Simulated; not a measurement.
Ta, 73 electrons, occupied as [Xe] 4f14 5d2 6s2 5f1 (not the ground configuration).

Calculated with a radial shooting solver on a logarithmic mesh with Libxc functionals: scalar-relativistic Kohn-Sham, SCAN, spin-unpolarised, spherical densities, finite nucleus; meta-GGA in the generalised Kohn-Sham scheme; Fermi nuclear charge, rms radius 5.3507 fm.

Energy parts (eV):
part                       energy
total                  -424616.59
kinetic                 466415.11
electron-nucleus      -1047986.84
Hartree                 165556.32
exchange-correlation     -8601.19

Orbitals (lengths in bohr, moments of r in powers of bohr):
1s: occ. 2; eigenvalue (eV) -67443.41; <r> 0.01867; <r^2> 0.0004788
2s: occ. 2; eigenvalue (eV) -11620.31; <r> 0.07892; <r^2> 0.007370
2p: occ. 6; eigenvalue (eV) -10181.26; <r> 0.07056; <r^2> 0.006083
3s: occ. 2; eigenvalue (eV) -2679.764; <r> 0.2046; <r^2> 0.04784
3p: occ. 6; eigenvalue (eV) -2248.976; <r> 0.2047; <r^2> 0.04860
3d: occ. 10; eigenvalue (eV) -1745.563; <r> 0.1857; <r^2> 0.04043
4s: occ. 2; eigenvalue (eV) -558.2288; <r> 0.4586; <r^2> 0.2373
4p: occ. 6; eigenvalue (eV) -416.2605; <r> 0.4873; <r^2> 0.2700
4d: occ. 10; eigenvalue (eV) -233.9415; <r> 0.5230; <r^2> 0.3171
5s: occ. 2; eigenvalue (eV) -81.9150; <r> 1.098; <r^2> 1.356
5p: occ. 6; eigenvalue (eV) -47.7392; <r> 1.291; <r^2> 1.893
4f: occ. 14; eigenvalue (eV) -33.3276; <r> 0.6377; <r^2> 0.5165
6s: occ. 2; eigenvalue (eV) -11.1581; <r> 2.944; <r^2> 9.774
5d: occ. 2; eigenvalue (eV) -10.4916; <r> 2.019; <r^2> 4.842
5f: occ. 1; eigenvalue (eV) -0.3865; <r> 18.29; <r^2> 366.6

The highest occupied level is 5f at -0.386 eV. The density falls to 0.001 e/bohr^3 at r = 4.49 bohr. Summed over all electrons, <r^2> = 423.2 bohr^2, which gives a Langevin (diamagnetic) susceptibility term of -335 x 10^-6 cm^3/mol.

Empty levels of this run are not shown, since the potential may be unsettled where no density lies.

The calculation behind this took 0.25 s on one thread (processor not recorded).
